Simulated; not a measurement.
PBE exchange is replaced step by step with exact exchange (0 % is PBE, 25 % PBE0; no dispersion term), basis def2-SVP. System: Nb(NEt)F3 (C2H5F3NNb). The state is a singlet with charge 0. Geometry: PBE-D4/def2-SVP, each spin state at its own.

Geometry of the singlet:

```xyz
12

Nb   -1.7930    1.2553   -0.2377
N    -0.2186    0.4928   -0.3572
C     1.0484   -0.1678   -0.4079
C     1.1622   -1.2975    0.6213
H     1.2074   -0.5699   -1.4355
H     1.8560    0.5826   -0.2422
H     2.1548   -1.7863    0.5534
H     1.0368   -0.9052    1.6503
H     0.3828   -2.0662    0.4483
F    -1.8408    2.6065   -1.5516
F    -1.9244    1.9504    1.5102
F    -3.0716   -0.0948   -0.5512
```

In the def2 sets Nb takes a core potential; there is no spin–orbit coupling.

```json
{"exact exchange (%)": "15", "HOMO (eV)": "-7.41", "LUMO (eV)": "-1.82", "gap (eV)": "5.59", "triplet − singlet (kJ/mol)": "272.1"}
{"exact exchange (%)": "40", "HOMO (eV)": "-8.87", "LUMO (eV)": "-1.05", "gap (eV)": "7.81", "triplet − singlet (kJ/mol)": "251.5"}
```

Estimate the row for 10 %.


| exact exchange (%) | HOMO (eV) | LUMO (eV) | gap (eV) | triplet − singlet (kJ/mol) |
| --- | --- | --- | --- | --- |
| 10 | -7.12 | -1.97 | 5.15 | 275.2 |

Timing: 6 timed runs behind this (inputs of 12 atoms) needed 1.8 to 5 s of wall time each (median 2.5 s), on 4 threads of Arm Neoverse V2. Launch command: `dft run in.yaml --threads 4 --pin off --events-out ev --progress --plain --max-ram 8704MiB`. The hosts were shared, and the program was a development build.
